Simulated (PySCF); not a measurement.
Isomers of H6OSi3. Isolated molecules, 0 K electronic values unless said otherwise. One relaxed conformer stands for each flexible species; it need not be the lowest. Strings in code marks are SMILES.

Quantity: vertical ionisation energy (energy after one electron is removed minus that of the parent at the parent's geometry), in eV.

Level 1: PBE/6-31G* // r2SCAN-D4/def2-TZVP (PySCF)
Level 2: SVWN5/6-31G* // r2SCAN-D4/def2-TZVP (PySCF)
Level 3: minus the HOMO energy of B3LYP/6-31G* // r2SCAN-D4/def2-TZVP (PySCF)
Level 4: minus the HOMO energy of HF/6-31G* // r2SCAN-D4/def2-TZVP (PySCF)

```
species                                                                  level 2  level 3  level 4
-----------------------------------------------------------------------  -------  -------  -------
`O/[SiH]=[SiH]/[SiH3]` (H–O–Si–Si torsion 22°)                              7.95     5.80     7.70
`O[SiH2][SiH]=[SiH2]` (H–O–Si–Si torsion 169°, O–Si–Si–Si torsion -23°)     7.86     5.60     7.32
`[SiH3][Si@@H]1O[SiH2]1`                                                    8.77     6.55     9.22
`O1[SiH2][SiH2][SiH2]1`                                                     9.25     7.13     9.67
`[SiH2]=[SiH]O[SiH3]` (Si–Si–O–Si torsion 24°)                              7.98     5.70     7.54
`O/[SiH]=[SiH]\[SiH3]` (H–O–Si–Si torsion 156°)                             7.83     5.67     7.52
`O[Si](=[SiH2])[SiH3]` (H–O–Si–Si torsion 29°)                              7.72     5.55     7.39
```

What does level 1 give for each, and how far do the other levels lie from it on average?


- `O/[SiH]=[SiH]/[SiH3]` (H–O–Si–Si torsion 22°): 7.79
- `O[SiH2][SiH]=[SiH2]` (H–O–Si–Si torsion 169°, O–Si–Si–Si torsion -23°): 7.70
- `[SiH3][Si@@H]1O[SiH2]1`: 8.63
- `O1[SiH2][SiH2][SiH2]1`: 9.14
- `[SiH2]=[SiH]O[SiH3]` (Si–Si–O–Si torsion 24°): 7.80
- `O/[SiH]=[SiH]\[SiH3]` (H–O–Si–Si torsion 156°): 7.67
- `O[Si](=[SiH2])[SiH3]` (H–O–Si–Si torsion 29°): 7.55
Mean absolute difference from level 1, which has limits of its own, over these rows (drawn at random from the members that have all these levels): level 2 0.153 eV, level 3 2.04 eV, level 4 0.308 eV.
